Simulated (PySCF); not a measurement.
**Telling isomers of C$_{9}$H$_{9}$ClO apart by NMR**

- σ from GIAO-PBE0/pcSseg-1
- coordinates at the GFN2-xTB level
- code: PySCF 2.14.0 with density-fitted response routines
- isolated molecule, averaged over atoms made equivalent by symmetry, fast rotation or ring inversion, relativity neglected, one conformer

Chemical shifts δ = σref − σ; 1H (σ = 31.72 ppm), 13C (σ = 186.93 ppm) vs TMS, all at this level. Where no couplings were computed, multiplicities follow the n + 1 count of equivalent neighbours, and m marks all less simple cases (inequivalent or close neighbours, rings, F or P nearby). Shifts are as computed. Against solution values, carbons near 30 ppm lie about +3 ppm off and those near 130 ppm about +5 ppm; carbons on Cl a further +6 ppm. Of 1211 compounds with measured shifts, 218 miss one by over three times the rms of a fit or turn the order of signals round; such compounds aren't used in these exercises. Carbons bonded to Cl come out too deshielded.

(1) Tabulate the signals of `O=C(Cl)CCc1ccccc1`, `Cc1ccc(C)c(C(=O)Cl)c1`, `Cc1ccc(C(=O)Cl)cc1C`, `Cc1ccc(C(=O)Cl)c(C)c1`, `CCc1ccc(C(=O)Cl)cc1` and their relative energies.

(2) What is the quickest way to tell O=C(Cl)CCc1ccccc1 from Cc1ccc(C)c(C(=O)Cl)c1?

(3) What is the quickest way to tell Cc1ccc(C(=O)Cl)cc1C from CCc1ccc(C(=O)Cl)cc1?

(4) What is the quickest way to tell Cc1ccc(C)c(C(=O)Cl)c1 from Cc1ccc(C(=O)Cl)cc1C?

## Answers

(1) 
```json
{"SMILES": "O=C(Cl)CCc1ccccc1", "carbon types": "2×C 5×CH 2×CH2", "δC": "183.8, 145.3, 135.3, 134.3, 132.4, 53.5, 35.0", "δH": "7.62 (m, 2H), 7.60 (m, 2H), 7.54 (m, 1H), 3.19 (t, 2H), 2.84 (t, 2H)", "E rel. (kcal/mol)": "6.2"}
{"SMILES": "Cc1ccc(C)c(C(=O)Cl)c1", "carbon types": "4×C 3×CH 2×CH3", "δC": "176.5, 149.4, 143.8, 141.9, 141.7, 136.8, 133.4, 26.7, 23.5", "δH": "8.73 (s, 1H), 7.66 (m, 1H), 7.51 (m, 1H), 2.76 (s, 3H), 2.57 (s, 3H)", "E rel. (kcal/mol)": "2.7"}
{"SMILES": "Cc1ccc(C(=O)Cl)cc1C", "carbon types": "4×C 3×CH 2×CH3", "δC": "176.4, 152.1, 142.7, 139.5, 138.6, 135.2, 134.2, 23.4, 22.7", "δH": "8.50 (d, 1H), 8.30 (s, 1H), 7.57 (d, 1H), 2.43 (s, 3H), 2.41 (s, 3H)", "E rel. (kcal/mol)": "0.0"}
{"SMILES": "Cc1ccc(C(=O)Cl)c(C)c1", "carbon types": "4×C 3×CH 2×CH3", "δC": "175.7, 153.1, 153.0, 144.4, 137.1, 132.1, 130.3, 27.7, 24.2", "δH": "8.83 (d, 1H), 7.45 (d, 1H), 7.41 (s, 1H), 2.81 (s, 3H), 2.55 (s, 3H)", "E rel. (kcal/mol)": "1.8"}
{"SMILES": "CCc1ccc(C(=O)Cl)cc1", "carbon types": "3×C 4×CH 1×CH2 1×CH3", "δC": "176.2, 161.2, 140.4, 133.7, 133.5, 35.3, 21.8", "δH": "8.57 (d, 2H), 7.60 (d, 2H), 2.72 (q, 2H), 1.25 (t, 3H)", "E rel. (kcal/mol)": "2.7"}
```

Energies are electronic energies at PBE0/pcSseg-1 on these geometries, without zero-point or thermal terms, each for the one conformer computed, which needn't be the lowest.

(2) Count the carbon signals: 7 against 9. The first has an sp3 CH2 α to a carbonyl at 53.5 ppm, the second a methyl carbon on an aromatic ring (CH3) at 26.7 ppm. Their most deshielded carbons lie at 183.8 and 176.5 ppm. In the proton spectra the most deshielded non-exchanging signals are 7.62 (m, 2H) and 8.73 (s, 1H).

(3) Count the carbon signals: 9 against 7. The first has a substituted aromatic carbon (C) at 152.1 ppm, the second an sp3 CH2 on an aromatic ring at 35.3 ppm. Their most deshielded carbons lie at 176.4 and 176.2 ppm.

(4) Both give the same number of carbon signals, with the same numbers of each carbon type, so the positions decide. The first has an aromatic CH at 143.8 ppm, the second a substituted aromatic carbon (C) at 152.1 ppm. Their most deshielded carbons lie at 176.5 and 176.4 ppm.

Cost: 5 timed runs behind this (PBE0/pcSseg-1 NMR shielding; inputs of 20 atoms) needed 50 s to 2.6 min of wall time each (median 60 s), on one thread of various Arm Neoverse and Intel Xeon processors (where recorded). Some hosts were shared, so the times are rough.
